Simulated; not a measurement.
One group Y is varied and pulled off as a radical: adamantane-like cage (HSn)3(YSn)O6. Gas-phase values, no solvent. Each species was relaxed from one start; no search for lower structures was made at this level. In the def2 sets, heavy atoms carry core potentials. Strings in code marks are SMILES.

Computed with CAM-B3LYP-D3(BJ)/def2-SVP // B3LYP-D3(BJ)/def2-SVP. All candidates: neutral, multiplicity 1.

```
Property         Result
-------------  --------
HOMO           -9.09 eV
LUMO           -0.67 eV
HOMO–LUMO gap   8.42 eV
```

**Question.** Name which member has these values.
A) adamantane-like cage (HSn)3(but-3-enylSn)O6
B) adamantane-like cage (HSn)3(n-butylSn)O6
C) adamantane-like cage (HSn)3(isopropylSn)O6
D) adamantane-like cage (HSn)3(tert-butylSn)O6

**Answer.** C, adamantane-like cage (HSn)3(isopropylSn)O6. The others give adamantane-like cage (HSn)3(n-butylSn)O6: -9.26 eV, -0.67 eV, 8.59 eV; adamantane-like cage (HSn)3(but-3-enylSn)O6: -8.89 eV, -0.72 eV, 8.17 eV; adamantane-like cage (HSn)3(tert-butylSn)O6: -8.90 eV, -0.68 eV, 8.22 eV
